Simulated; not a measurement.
Consider the substitution at a C–Al bond: `C[CH](F)[AlH2]` + H₂Te → `CC(F)[TeH]` + `[AlH3]`.

Calculated with an electronic-structure code (gas phase, PBE0-D4/def2-TZVP geometries, no zero-point term in ΔE). CCSD(T)/CBS is the MP2 limit (def2-TZVPP, def2-QZVPP) plus CCSD(T) − MP2 in def2-TZVPP, frozen cores. This one scheme is used for every species. Functionals use def2-TZVPP. def2 core potentials past Kr. For Te outer-core shells are correlated without core-valence functions, which leaves a few kJ/mol of doubt a bond.

| level | ΔE (kcal/mol) |
| --- | --- |
| PBE-QIDH | 3.5 |
| PBE | 4.1 |

(1) What does CCSD(T)/CBS give? (An estimate is asked.)

Largest T1 diagnostic among the species: 0.011.

Results:

(1) Computed: +2.4 kcal/mol. The listed levels differ from it by 1.1, 1.7 kcal/mol.

In def2-TZVPP, CCSD(T) changes the Hartree–Fock value by −1.5 kcal/mol (the triples alone add −0.6 kcal/mol) and MP2 changes it by −2.7 kcal/mol. Leaving LDA and LC-ωPBE aside and taking each functional with its dispersion term where it has one, the values, not all of them listed here, spread over 2.3 kcal/mol, from B97M-V to CAM-B3LYP-D4. At CCSD(T), def2-SVP lies +2.3 kcal/mol from the extrapolated value and def2-TZVPP +0.6 kcal/mol.

CCSD(T)/CBS has its own doubt, a few kJ/mol and more with outer-core shells, so smaller differences from it don't rank the levels.

Wall times of runs on species here (3 to 10 atoms): PBE0-D4/def2-TZVPP single point (4 runs), 0.25 to 3.3 s each; PBE0-D4/def2-TZVP vibrational analysis (4 runs), 1.5 s to 2.4 min each. They ran on 2 to 4 threads of Arm Neoverse V1 or virtual AMD Turin (where recorded). Some hosts were shared with other jobs. The program was a development build.
